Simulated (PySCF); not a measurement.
An unknown is described by computed data only.

Formula: C8H16.

| Quantity | Value |
| --- | --- |
| UV, strongest line | among the 10 lowest singlet transitions: S5 at 8.46 eV (146 nm, f = 0.057) [TDDFT PBE0/def2-SVPD] |
| Triplet | lowest triplet excitation (Tamm–Dancoff): 7.61 eV [TDA PBE0/def2-SVPD] |
| 1H NMR | chemical shifts (computed TMS as zero) by class: 1.43 (4 H), 1.32 (2 H), 1.12 (4 H), 0.89 (6 H) ppm [GIAO B3LYP/pcSseg-1] |
| 13C NMR | chemical shifts (computed TMS as zero) by class: 43.0 (2 C), 31.8 (1 C), 31.0 (2 C), 30.6 (1 C), 26.2 (2 C) ppm [GIAO B3LYP/pcSseg-1] |
| Rotational structure | rotational constants A, B, C: 3.007, 1.696, 1.491 GHz [PBE0-D3(BJ)/def2-SVP] |
| Polarisability | 94.0 au [PBE0/def2-SVPD] |

Gas-phase values; electronic properties from PySCF, density fitting. Levels stand in brackets. Isolated species at its PBE0-D3(BJ)/def2-SVP geometry (one conformer only). Each NMR value is the plain mean over a class of atoms that symmetry, rotation or inversion makes alike.

Task: Propose a structure and show how it fits.

Result: Numbering: `[CH3:1][C:2]1([CH3:3])[CH2:4][CH2:5][CH2:6][CH2:7][CH2:8]1`. Its formula, C8H16, gives 1 degree of unsaturation: 1 ring and 0 π bonds in the structure found. 8 carbons fall into 5 classes; from least to most shielded: ring CH2 carbon [C4/C8] (43.0 ppm, 2 C), quaternary sp3 carbon [C2] (31.8 ppm), methyl carbon [C1/C3] (31.0 ppm, 2 C, up to 10.6 ppm apart in this geometry), ring CH2 carbon [C6] (30.6 ppm), ring CH2 carbon [C5/C7] (26.2 ppm, 2 C). Hydrogen classes from least to most shielded: 4 H on 2 ring CH2 carbons, C5/C7 (1.43 ppm), 2 H on a ring CH2 carbon, C6 (1.32 ppm, a mean of values up to 0.5 ppm apart in this geometry), 4 H on 2 ring CH2 carbons, C4/C8 (1.12 ppm), 6 H on 2 methyl carbons, C1/C3 (0.89 ppm, a mean of values up to 1.1 ppm apart in this geometry). The optimised geometry has point group Cs and is an asymmetric top. Structure: `CC1(C)CCCCC1` (1,1-dimethylcyclohexane). Computed isomers that give other values at the same levels: `CC(C)=C(C)C(C)C` (rotational constant A: 2.791 GHz; this holds for the one conformer computed); `C=C(C)C(C)(C)CC` (rotational constant A: 2.092 GHz; this holds for the one conformer computed); `C=CCCCCCC` (rotational constant A: 9.863 GHz; this holds for the one conformer computed). The assignments are read from this structure; whether some other isomer fits the data as well wasn't checked.

Wall times with 24 atoms in the input: B3LYP/pcSseg-1 NMR shielding, 51 s; PBE0-D3(BJ)/def2-SVP geometry optimisation (4 runs), 75 s to 10 min each; TDDFT PBE0/def2-SVPD, 5.8 min. They ran on one thread of Intel Xeon Platinum 8375C (where recorded). This isn't a like-for-like benchmark. Some hosts were shared with other jobs, which can slow a run.
